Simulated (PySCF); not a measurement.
Species: C₅H₁₀GeO.
SMILES: `C=CC/C=C\[O][GeH3]`

Torsions of this conformer, `[CH2:1]=[CH:2][CH2:3]/[CH:4]=[CH:5]\[O:6][GeH3:7]`: C1–C2–C3–C4 135°, C2–C3–C4–C5 -104°, C4–C5–O6–Ge7 65°.

The closed-shell ground state was solved at several levels (PySCF, density fitting, gas phase). Isolated species at its PBE0-D3(BJ)/def2-SVP geometry (one conformer only). Relativistic effects, spin–orbit coupling among them, are left out although an element past zinc is present.

```tsv
level	basis functions	HOMO (eV)	LUMO (eV)	gap (eV)	dipole (D)
B3LYP/pcJ-1 (pcSseg-1 on Ge)	303	-6.38	-0.21	6.17	1.19
PBE0/pcSseg-1	193	-6.61	0.00	6.61	1.22
CAM-B3LYP/def2-SVPD	241	-7.95	0.62	8.57	1.18
```

Task: What might PBE/pcSseg-1 (193 basis functions) give for the same quantities?

Result: HOMO -5.47 eV, LUMO -0.97 eV, gap 4.50 eV, dipole 1.10 D.

Task: Over all these levels, which gives the widest orbital gap and which the narrowest?

Result: CAM-B3LYP/def2-SVPD (range-separated hybrid) has the widest, 8.57 eV, and PBE/pcSseg-1 (GGA) the narrowest, 4.50 eV. Functional and basis both differ between the two, so the spread mixes both effects.

Task: How far do the dipole and the HOMO energy spread over the levels?

Result: The dipole runs from 1.10 to 1.22 D (mean 1.17 D) and the HOMO from -7.95 to -5.47 eV.

Time and hardware: 4 timed runs behind this (inputs of 17 atoms) took 32 s to 3.6 min of wall time each, on one thread of Arm Neoverse V1. Of these: PBE0/pcSseg-1 NMR shielding, 32 s; PBE/pcSseg-1 NMR shielding, 40 s; TDDFT CAM-B3LYP/def2-SVPD, 3.6 min. Each time covers all that its run computed. The hosts were shared with other jobs, which can slow a run.
